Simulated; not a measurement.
Isolated molecules relaxed with PBE0-D4/def2-TZVP; ΔE leaves out vibrations. CBS: MP2 limit from def2 TZ/QZ plus the TZ coupled-cluster correction, frozen cores. This one scheme is used for every species. Functionals use def2-TZVPP. Each species was taken in one conformer, which may not be the lowest.

`CC(C)(C)C(=O)O` + `CC(C)(C)O[Si]O` → `CC(C)(C)O[Si]OC(C)(C)C` + `O=CO`  (substitution at a C–C bond)

CCSD(T)/CBS gives +13.5 kcal/mol.

(1) Another level gave +12.9 kcal/mol. Which?
A. LC-ωPBE/def2-TZVPP
B. BLYP-D4/def2-TZVPP
C. ωB97M-V/def2-TZVPP
D. CAM-B3LYP-D4/def2-TZVPP

Largest T1 diagnostic among the species: 0.016.

## Answers

(1) C. ωB97M-V 12.9, LC-ωPBE 14.5, CAM-B3LYP-D4 11.0, BLYP-D4 8.8 kcal/mol.

From BLYP to BHLYP (50 % exact exchange), in def2-TZVPP and without D4, ΔE moves by +1.7 kcal/mol. Leaving LDA and LC-ωPBE aside and taking each functional with its dispersion term where it has one, the values, not all of them listed here, spread over 5.7 kcal/mol, from BLYP-D4 to PBE-QIDH.

CCSD(T)/CBS has its own doubt, a few kJ/mol and more with outer-core shells, so smaller differences from it don't rank the levels.

Wall times of runs on species here (5 to 29 atoms): B97M-V/def2-TZVPP single point (4 runs), 3.7 to 14 s each on 2 to 4 threads, plus one NVIDIA H100 GPU for 3 of the runs; PBE0-D4/def2-TZVP vibrational analysis, 51 s on 2 threads. They ran on AMD EPYC or AMD EPYC 7R13. The hosts and some GPUs were shared with other jobs. The program was a development build.
